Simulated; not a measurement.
Reactions of FH₆NSSi₂, SMILES `N[SiH2]S[SiH2]F`.

Calculated with an electronic-structure code (gas phase, PBE0-D4/def2-TZVP geometries, no zero-point term in ΔE). CCSD(T)/CBS adds triple-zeta CCSD(T) − MP2 to the extrapolated MP2 energy (def2 sets, frozen cores). This one scheme is used for every species. Open shells (•) are unrestricted, without spin–orbit coupling. One conformer a species, not always the lowest.

Task: Order these by ΔE at CCSD(T)/CBS, lowest first. (An estimate is asked.)
A. `N[SiH2]S[SiH2]F` + `C=N` → `C=N[SiH2]F` + `N[SiH2]S`
B. `N[SiH2]S[SiH2]F` + CH₄ → `C[SiH2]S[SiH2]F` + NH₃
C. `N[SiH2]S[SiH2]F` + H₂ → `F[SiH2]S[SiH3]` + NH₃
D. `N[SiH2]S[SiH2]F` + `N[SiH](O)F` → `O[SiH](F)N[SiH2]F` + `N[SiH2]S`
E. `N[SiH2]S[SiH2]F` → `F[SiH2][S]`• + `N[SiH2]`•
F. `N[SiH2]S[SiH2]F` + H₂O → `O[SiH2]S[SiH2]F` + NH₃

Result: F (-9.3 kcal/mol), D (+0.2 kcal/mol), A (+6.0 kcal/mol), C (+9.4 kcal/mol), B (+13.5 kcal/mol), E (+95.4 kcal/mol).

Largest T1 diagnostic: 0.015, for `N[SiH2]`•.

Wall times of runs on species here: PBE0-D4/def2-TZVP vibrational analysis (13 runs), 0.15 s to 8.5 min each. They ran on 2 to 4 threads of various AMD EPYC and Arm Neoverse processors (where recorded). Some shared hosts; development build.
